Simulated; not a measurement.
`[CH3][GaH][SiH2]S` + `CCNC` → `CC[N](C)[GaH][CH3]` + `[SiH3]S`  (cleavage of the Ga–Si bond)

Computed with an electronic-structure code on PBE0-D4/def2-TZVP structures; ΔE is electronic, products minus reactants. CCSD(T)/CBS adds triple-zeta CCSD(T) − MP2 to the extrapolated MP2 energy (def2 sets, frozen cores). For Ga outer-core shells are correlated without core-valence functions, which leaves a few kJ/mol of doubt a bond. Scalar relativity is left out up to krypton. One conformer a species, not always the lowest. Close contacts that the SMILES don't draw, and that count in the energies: S···Ga 2.84 Å in `[CH3][GaH][SiH2]S`.

```
             species  CCSD(T)/CBS(def2) energy (Eh)
 `[CH3][GaH][SiH2]S`                    -2653.07883
              `CCNC`                     -174.26710
`CC[N](C)[GaH][CH3]`                    -2138.08925
           `[SiH3]S`                     -689.27336
```

Question: Work out ΔE.

Answer: ΔE = (-2138.08925) + (-689.27336) − (-2653.07883) − (-174.26710) = -0.01668 Eh = -43.8 kJ/mol.

Largest T1 diagnostic among the species: 0.013.

The D4 term adds −4.0 kJ/mol with B3LYP and −2.5 kJ/mol with PBE0; it sums over pairs of atoms, weighted by their polarisabilities, and B3LYP, whose exchange is more repulsive, gets the larger term.

B3LYP here is the variant with VWN-RPA as its local correlation; programs differ in this.

Wall-clock times of runs on species here (6 to 18 atoms): PBE0-D4/def2-TZVP relaxation (4 runs), 7.5 to 70 s each on 2 to 4 threads, plus one NVIDIA H100 GPU for one of the runs; PBE0-D4/def2-TZVP vibrational analysis (2 runs), 28 s to 2 min each on 2 to 4 threads. The processor was Arm Neoverse V2 (where recorded). Some hosts and some GPUs were shared, so the times are rough. The program was a development build.
